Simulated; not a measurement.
Si4+, 10 electrons, occupied as [Ne]. Calculated with a radial shooting solver on a logarithmic mesh with Libxc functionals: non-relativistic Kohn-Sham, PBE, spin-polarised, spherical densities, point nucleus.

Normalised radial functions P(r) = r R(r), r in bohr:

| r | 1s | 2s | 3s |
|---|---|---|---|
| 0.008106 | 0.7357 | 0.1957 | 0.0732 |
| 0.00914 | 0.8176 | 0.2174 | 0.0813 |
| 0.01022 | 0.9007 | 0.2394 | 0.0895 |
| 0.01153 | 0.9972 | 0.2649 | 0.0991 |
| 0.013 | 1.1014 | 0.2923 | 0.1093 |
| 0.01454 | 1.2057 | 0.3197 | 0.1195 |
| 0.01639 | 1.3247 | 0.3508 | 0.1311 |
| 0.01833 | 1.4420 | 0.3813 | 0.1425 |
| 0.02067 | 1.5736 | 0.4152 | 0.1552 |
| 0.0233 | 1.7103 | 0.4500 | 0.1681 |
| 0.02607 | 1.8407 | 0.4827 | 0.1803 |
| 0.02939 | 1.9816 | 0.5173 | 0.1932 |
| 0.03287 | 2.1116 | 0.5482 | 0.2046 |
| 0.03706 | 2.2463 | 0.5786 | 0.2158 |
| 0.04179 | 2.3721 | 0.6047 | 0.2253 |
| 0.04674 | 2.4774 | 0.6236 | 0.2321 |
| 0.0527 | 2.5725 | 0.6360 | 0.2363 |
| 0.05895 | 2.6401 | 0.6380 | 0.2366 |
| 0.06646 | 2.6844 | 0.6275 | 0.2320 |
| 0.07494 | 2.6946 | 0.6013 | 0.2213 |
| 0.08382 | 2.6692 | 0.5602 | 0.2050 |
| 0.0945 | 2.6015 | 0.4960 | 0.1796 |
| 0.1057 | 2.4990 | 0.4153 | 0.1480 |
| 0.1192 | 2.3475 | 0.3053 | 0.1051 |
| 0.1344 | 2.1563 | 0.1707 | 0.0529 |
| 0.1503 | 1.9472 | 0.0238 | -0.0038 |
| 0.1695 | 1.6989 | -0.1537 | -0.0717 |
| 0.1911 | 1.4366 | -0.3472 | -0.1449 |
| 0.2137 | 1.1904 | -0.5362 | -0.2151 |
| 0.241 | 0.9374 | -0.7392 | -0.2883 |
| 0.2695 | 0.7213 | -0.9199 | -0.3501 |
| 0.3039 | 0.5198 | -1.0932 | -0.4037 |
| 0.3426 | 0.3549 | -1.2340 | -0.4380 |
| 0.3832 | 0.2353 | -1.3268 | -0.4473 |
| 0.4321 | 0.1420 | -1.3774 | -0.4278 |
| 0.4833 | 0.0828 | -1.3755 | -0.3790 |
| 0.5449 | 0.0428 | -1.3215 | -0.2925 |
| 0.6144 | 0.0202 | -1.2188 | -0.1721 |
| 0.6872 | 0.0091 | -1.0876 | -0.0333 |
| 0.7748 | 0.0035 | -0.9218 | 0.1361 |
| 0.8667 | 0.0012 | -0.7563 | 0.3036 |
| 0.9771 | 0.0004 | -0.5820 | 0.4799 |
| 1.102 | 0.0001 | -0.4233 | 0.6379 |
| 1.232 | 0.0000 | -0.2973 | 0.7549 |
| 1.389 | 0.0000 | -0.1905 | 0.8346 |
| 1.554 | 0.0000 | -0.1173 | 0.8581 |
| 1.752 | 0.0000 | -0.0641 | 0.8266 |
| 1.976 | 0.0000 | -0.0317 | 0.7435 |
| 2.21 | 0.0000 | -0.0149 | 0.6322 |
| 2.491 | 0.0000 | -0.0059 | 0.4951 |
| 2.787 | 0.0000 | -0.0022 | 0.3674 |
| 3.142 | 0.0000 | -0.0007 | 0.2460 |
| 3.543 | 0.0000 | -0.0002 | 0.1503 |
| 3.963 | 0.0000 | 0.0000 | 0.0865 |
| 4.468 | 0.0000 | 0.0000 | 0.0429 |
| 4.997 | 0.0000 | 0.0000 | 0.0199 |
| 5.634 | 0.0000 | 0.0000 | 0.0076 |

1s: eigenvalue -1836.2 eV, 0 radial nodes, <r> = 0.112 bohr, 90 % of the charge inside 0.199 bohr. 2s: eigenvalue -191.65 eV, 1 radial node at r = 0.153 bohr, <r> = 0.566 bohr, 90 % of the charge inside 0.890 bohr. 3s (empty): eigenvalue -50.197 eV, 2 radial nodes at r = 0.149, 0.704 bohr, <r> = 1.73 bohr, 90 % of the charge inside 2.54 bohr.

Time and hardware: the calculation behind this took 0.07 s (wall time) on one thread (processor not recorded).
